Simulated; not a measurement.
Neutral thorium inside a hard spherical wall (all orbitals vanish at R), configuration held at [Rn] 6d2 7s2 and not refilled when levels cross. Calculated with a radial shooting solver on a logarithmic mesh with Libxc functionals: scalar-relativistic Kohn-Sham, LDA (Slater exchange, VWN5 correlation), spin-polarised, spherical densities, finite nucleus; open shells are filled with parallel spins first (spin-orbit coupling, left out, can overturn this in heavy ions); Fermi nuclear charge, rms radius 5.7848 fm. Eigenvalues in eV for spin up, with the zero of energy where the potential of the charges vanishes at infinity; a dash marks a level that is unbound or too diffuse for the functional's potential to be trusted. A positive occupied level is held by the wall or, in an anion where self-interaction has pushed it up, behind a barrier. The pressure on the wall is -dE/dV.

R (bohr) = free: E (hartree) -26420.2164; kinetic (hartree) 30752.018; e(6s) -46.201; e(6p) -23.708; e(7s) -4.819; e(6d) -3.529; e(7p, empty) -1.457; e(7d, empty) -; pressure (GPa) 0
R (bohr) = 20: E (hartree) -26420.2164; kinetic (hartree) 30752.018; e(6s) -46.201; e(6p) -23.708; e(7s) -4.819; e(6d) -3.529; e(7p, empty) -1.456; e(7d, empty) 0.660; pressure (GPa) < 0.0001
R (bohr) = 15: E (hartree) -26420.2163; kinetic (hartree) 30752.018; e(6s) -46.200; e(6p) -23.707; e(7s) -4.818; e(6d) -3.528; e(7p, empty) -1.447; e(7d, empty) 1.058; pressure (GPa) 0.000114
R (bohr) = 12: E (hartree) -26420.2161; kinetic (hartree) 30752.021; e(6s) -46.178; e(6p) -23.686; e(7s) -4.801; e(6d) -3.509; e(7p, empty) -1.380; e(7d, empty) 1.733; pressure (GPa) 0.00469
R (bohr) = 10: E (hartree) -26420.2141; kinetic (hartree) 30752.041; e(6s) -46.066; e(6p) -23.577; e(7s) -4.714; e(6d) -3.415; e(7p, empty) -1.149; e(7d, empty) 2.838; pressure (GPa) 0.0566
R (bohr) = 7: E (hartree) -26420.1642; kinetic (hartree) 30752.361; e(6s) -44.804; e(6p) -22.381; e(7s) -3.539; e(6d) -2.333; e(7p, empty) 1.083; e(7d, empty) 8.610; pressure (GPa) 2.58
R (bohr) = 5: E (hartree) -26419.7789; kinetic (hartree) 30754.151; e(6s) -40.811; e(6p) -18.723; e(7s) 2.161; e(6d) 1.716; e(7p, empty) 10.278; e(7d, empty) 25.004; pressure (GPa) 46.1
R (bohr) = 3.5: E (hartree) -26417.3090; kinetic (hartree) 30764.401; e(6s) -29.992; e(6p) -8.116; e(7s) 27.915; e(6d) 16.520; e(7p, empty) 45.824; e(7d, empty) 74.410; pressure (GPa) 803
R (bohr) = 3: E (hartree) -26413.9733; kinetic (hartree) 30777.169; e(6s) -20.825; e(6p) 2.304; e(7s) 55.907; e(6d) 31.725; e(7p, empty) 80.780; e(7d, empty) 118.08; pressure (GPa) 2620
R (bohr) = 2.5: E (hartree) -26405.4765; kinetic (hartree) 30807.250; e(6s) -2.537; e(6p) 25.002; e(7s) 115.51; e(6d) 64.315; e(7p, empty) 151.39; e(7d, empty) 201.57; pressure (GPa) 10100

Timing: 10 timed runs behind this took 0.21 to 0.26 s of wall time each (median 0.22 s), on one thread (processor not recorded).
